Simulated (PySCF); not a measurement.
[PySCF: geometry: GFN2-xTB; PBE0/pcSseg-1 with gauge-including orbitals; averaged over atoms made equivalent by symmetry, fast rotation or ring inversion; no solvent; relativity neglected; single conformer]

Scale: ¹H (σref 31.72) and ¹³C (σref 186.93) vs TMS (reference shieldings calculated alike). Shifts are as computed. Against solution values, carbons near 30 ppm lie about +3 ppm off and those near 130 ppm about +5 ppm; carbons on Cl a further +6 ppm. Of 1211 compounds with measured shifts, 218 miss one by over three times the rms of a fit or turn the order of signals round; such compounds aren't used in these exercises. Carbons bonded to Cl come out too deshielded. OH and NH positions are gas-phase values without hydrogen bonding to other molecules.

**Question.** Order these molecules by the shift of their most deshielded carbon, lowest δ first.
A. CC(C)c1cocn1
B. CCO[SiH2]Cl
C. CNc1ccoc1C

**Answer.** B (61.3 ppm, sp3 CH2 bonded to O), C (143.2 ppm, aromatic CH next to the ring oxygen), A (155.9 ppm, aromatic CH between two ring heteroatoms).

**Question.** Order these molecules by the shift of their most shielded carbon, lowest δ first.
A. C=C(Cl)C(=C)C(F)(F)C(F)(F)F
B. CCO[SiH2]Cl
C. CC(C)c1cocn1
D. CNc1ccoc1C

**Answer.** D (12.9 ppm, methyl carbon on an aromatic ring), B (20.3 ppm, methyl carbon), C (25.0 ppm, methyl carbon), A (120.8 ppm, allylic fully substituted sp3 carbon bonded to 2 F).

**Question.** How many ¹³C and ¹H signals does each give (equivalence by symmetry and fast rotation, but not about amide C–N or C=N bonds)? `CNc1ccoc1C`, `CCO[SiH2]Cl`, `CC(C)c1cocn1`, `C=C(Cl)C(=C)C(F)(F)C(F)(F)F`

**Answer.** CNc1ccoc1C: 6 C, 5 H; CCO[SiH2]Cl: 2 C, 3 H; CC(C)c1cocn1: 5 C, 4 H; C=C(Cl)C(=C)C(F)(F)C(F)(F)F: 6 C, 4 H.

Timing: 4 timed runs behind this (PBE0/pcSseg-1 NMR shielding; inputs of 12 to 17 atoms) took 10 to 67 s of wall time each, on one thread of various Arm Neoverse and Intel Xeon processors (where recorded). Some hosts were shared with other jobs.
